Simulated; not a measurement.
Values are calculated unless marked as measured or tabulated.
Ar, 18 electrons, occupied as [Ar] (the NIST ground configuration). Code: a radial shooting solver on a logarithmic mesh with Libxc functionals. Model: Dirac Kohn-Sham, PBE, spin-unpolarised, spherical densities, finite nucleus; Fermi nuclear charge, rms radius 3.4274 fm.

Normalised radial functions P(r) = r R(r) (large component), r in bohr:

```
   r/bohr * 2s1/2, o 2p1/2, + 3s1/2 (the largest magnitude, 1.62, reaches the edge; | marks zero, & curves that meet)
  0.00834                             o +  *
  0.01195                             o +    *
  0.01727                             |o +     *
  0.02476                             | o +      *
  0.03577                             |  o+        *
  0.05127                             |   +o       *
  0.07408                             |  +     o*
   0.1062                             |+ *          o
   0.1534                    *     +  |                   o
   0.2199         *            +      |                        o
   0.3177  *                   +      |                         o
   0.4554     *                    +  |                    o
   0.6579               *             |     +     o
    0.943                        *    |    o        +
    1.363                            *|o             +
    1.953                             &         +
    2.822                             &   +
    4.044                             &+
    5.843                             &
```

2s1/2: eigenvalue -296.95 eV, 1 radial node at r = 0.117 bohr, <r> = 0.414 bohr, 90 % of the charge inside 0.646 bohr. 2p1/2: eigenvalue -231.33 eV, 0 radial nodes, <r> = 0.375 bohr, 90 % of the charge inside 0.622 bohr. 3s1/2: eigenvalue -24.285 eV, 2 radial nodes at r = 0.113, 0.515 bohr, <r> = 1.41 bohr, 90 % of the charge inside 2.14 bohr.

Run time: the run behind this took 0.06 s (wall time) on one thread (processor not recorded).
